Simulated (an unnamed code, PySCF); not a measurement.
Energy difference 2 R1 → P1 + P2, each structure at its B3LYP-D3(BJ)/def2-TZVP stationary point, reached from a drawn start (curvature not checked).
P1, Br4OW (SMILES [O]=[W]([Br])([Br])([Br])[Br]) (charge 0, multiplicity 1, Z-matrix in Å and degrees):
```
W
O 1 1.6784
Br 1 2.4731 2 103.66
Br 1 2.4731 2 103.66 3 -180.00
Br 1 2.4731 2 103.62 3 90.00
Br 1 2.4731 2 103.63 5 180.00
```
R1, Br3OW (SMILES [O]=[W]([Br])([Br])[Br]) (charge 0, multiplicity 2, Z-matrix in Å and degrees):
```
W
O 1 1.6876
Br 1 2.4214 2 117.15
Br 1 2.4301 2 107.64 3 -127.13
Br 1 2.4301 2 107.67 4 -105.66
```
P2, Br2OW (SMILES [O]=[W]([Br])[Br]) (charge 0, multiplicity 3):
```xyz
4

W      0.16567    -0.00076    -0.00296
O      1.85176    -0.00784    -0.03311
Br    -0.99959     2.14116     0.01144
Br    -1.01784    -2.13256     0.02462
```

```tsv
level	reaction energy (eV)	cost
HF/def2-SVP	1.282	-
HF/def2-TZVPP	1.269	-
HF/def2-QZVPP	1.266	-
SVWN5/def2-TZVPP	0.901	×0.7
PBE/def2-TZVPP	0.900	×1
PBE-D3(BJ)/def2-TZVPP	0.879	×1
PBE-D4/def2-TZVPP	0.875	×1
BLYP/def2-TZVPP	1.015	×0.9
revPBE-D3(BJ)/def2-TZVPP	0.849	×1
revPBE-D4/def2-TZVPP	0.829	×1
r2SCAN/def2-TZVPP	0.903	×2
r2SCAN-D4/def2-TZVPP	0.898	×2
B97M-V/def2-TZVPP	1.011	×3
B3LYP/def2-TZVPP	1.112	×2
B3LYP-D3(BJ)/def2-TZVPP	1.064	×2
B3LYP-D4/def2-TZVPP	1.069	×2
PBE0/def2-TZVPP	1.019	×2
PBE0-D3(BJ)/def2-TZVPP	1.001	×2
PBE0-D4/def2-TZVPP	1.000	×2
BHLYP/def2-TZVPP	1.262	×3
BHLYP-D4/def2-TZVPP	1.218	×3
M06-2X/def2-TZVPP	1.038	-
CAM-B3LYP/def2-TZVPP	1.207	×2
CAM-B3LYP-D3(BJ)/def2-TZVPP	1.189	×2
CAM-B3LYP-D4/def2-TZVPP	1.188	×2
wB97X-V/def2-TZVPP	1.252	×5
wB97M-V/def2-TZVPP	1.119	×6
B2PLYP/def2-TZVPP	1.047	×3
B2PLYP-D4/def2-TZVPP	1.032	×3
MP2/def2-SVP	0.942	-
MP2/def2-TZVPP	0.944	-
MP2/def2-QZVPP	0.899	×10
MP2/CBS(def2-TZVPP, def2-QZVPP)	0.868	-
SCS-MP2/def2-TZVPP	1.186	-
SCS-MP2/def2-QZVPP	1.156	-
CCSD/def2-SVP	1.123	-
CCSD/def2-TZVPP	1.153	-
CCSD(T)/def2-SVP	1.062	×5
CCSD(T)/def2-TZVPP	1.084	×40
MP2/CBS(def2-TZVPP, def2-QZVPP) + ΔCCSD(T)/def2-TZVPP	1.009	×50
```

P less R. No zero-point or thermal terms; singlets are restricted closed shells; open shells are unrestricted; no spin–orbit coupling. The spin states of the d-block species are the ones drawn and need not be the lowest.

Correlated levels freeze the cores. In cc and def2 sets filled d and f shells under p-block atoms count as core. CBS(a, b) extrapolates the correlation energy as X⁻³ and adds the Hartree–Fock energy of set b.

Doubts at one or more of the structures used: a spin-contaminated determinant (HF/def2-SVP, MP2/def2-SVP, CCSD/def2-SVP, CCSD(T)/def2-SVP).

Codes used: unnamed code (Gaussian orbitals); PySCF for M06-2X and the D3/D4 terms. Each number belongs to the level named beside it. Elements past Kr take the def2 small-core potentials, without spin–orbit coupling.

Costs are rough ratios of core time to PBE/def2-TZVPP (about 60 s over the structures, on one shared machine); a dash marks a level with no comparable run of its own.

The unnamed code is an electronic-structure program.
